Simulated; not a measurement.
`[NH2][Al]([NH2])[Br]` + `C[SiH](Cl)I` → `[NH2][AlH][Br]` + `NC[SiH](Cl)I`  (redistribution)

Computed with an electronic-structure code on PBE0-D4/def2-TZVP structures; ΔE is electronic, products minus reactants. CCSD(T)/CBS is the MP2 limit (def2-TZVPP, def2-QZVPP) plus CCSD(T) − MP2 in def2-TZVPP, frozen cores. DFT in def2-TZVPP. def2 core potentials past Kr. For Br, I outer-core shells are correlated without core-valence functions, which leaves a few kJ/mol of doubt a bond. Scalar relativity is left out up to krypton. Each species was taken in one conformer, which may not be the lowest.

| level | ΔE (kJ/mol) |
| --- | --- |
| PBE-QIDH | 184.7 |
| revPBE | 173.5 |
| MP2/def2-QZVPP | 192.2 |
| MP2/CBS(def2) | 192.9 |

Task: What does CCSD(T)/CBS give? (Estimate.)

Result: Computed: +185.9 kJ/mol. The listed levels differ from it by -1.2, -12.4, 6.3, 7.0 kJ/mol.

Largest T1 diagnostic among the species: 0.009.

Leaving LDA and LC-ωPBE aside and taking each functional with its dispersion term where it has one, the values, not all of them listed here, spread over 19.1 kJ/mol, from revPBE-D4 to r2SCAN0-D4. At CCSD(T), def2-SVP lies −22.2 kJ/mol from the extrapolated value and def2-TZVPP −2.4 kJ/mol.

CCSD(T)/CBS has its own doubt, a few kJ/mol and more with outer-core shells, so smaller differences from it don't rank the levels.

Wall times of runs on species here (6 to 10 atoms): revPBE-D4/def2-TZVPP single point (4 runs), 0.65 to 2.1 s each; PBE0-D4/def2-TZVP vibrational analysis (4 runs), 41 s to 2.8 min each. They ran on 2 to 4 threads of AMD EPYC 9R45 or Arm Neoverse V2 (where recorded). Some hosts were shared with other jobs. The program was a development build.
